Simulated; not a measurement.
Results of a calculation; reference values are marked as such.
The curium ion Cm+, configuration [Rn] 5f6 7s2 7p1 (not the ground configuration). Code: a radial shooting solver on a logarithmic mesh with Libxc functionals. Model: scalar-relativistic Kohn-Sham, r2SCAN, spin-unpolarised, spherical densities, finite nucleus; meta-GGA in the generalised Kohn-Sham scheme; Fermi nuclear charge, rms radius 5.8153 fm.

Normalised radial functions P(r) = r R(r), r in bohr:

r              5p       6p       5f
0.002233   0.0230   0.0096   0.0000
0.003638   0.0487   0.0202   0.0000
0.00588    0.0986   0.0410   0.0000
0.009578   0.1898   0.0789   0.0002
0.01548    0.3205   0.1331   0.0008
0.02502    0.4277   0.1773   0.0044
0.04075    0.3112   0.1281   0.0208
0.06586   -0.1996  -0.0847   0.0809
0.1073    -0.5904  -0.2427   0.2440
0.1734     0.1843   0.0880   0.4729
0.2824     0.7962   0.3062   0.4264
0.4565    -0.7273  -0.3584  -0.2259
0.7377    -1.3772  -0.2180  -0.9233
1.202     -0.4005   0.8164  -0.8820
1.942     -0.0241   0.7357  -0.4227
3.164     -0.0001   0.1735  -0.1009
5.113     0.0000   0.0115  -0.0111
8.329     0.0000   0.0001  -0.0003
13.46      0.0000   0.0000  0.0000

5p: eigenvalue -268.73 eV, 3 radial nodes at r = 0.0564, 0.161, 0.379 bohr, <r> = 0.693 bohr, 90 % of the charge inside 0.983 bohr. 6p: eigenvalue -40.211 eV, 4 radial nodes at r = 0.0562, 0.159, 0.364, 0.815 bohr, <r> = 1.62 bohr, 90 % of the charge inside 2.33 bohr. 5f: eigenvalue -21.861 eV, 1 radial node at r = 0.400 bohr, <r> = 1.16 bohr, 90 % of the charge inside 1.83 bohr.

Time and hardware: the run behind this took 0.18 s on one thread (processor not recorded).
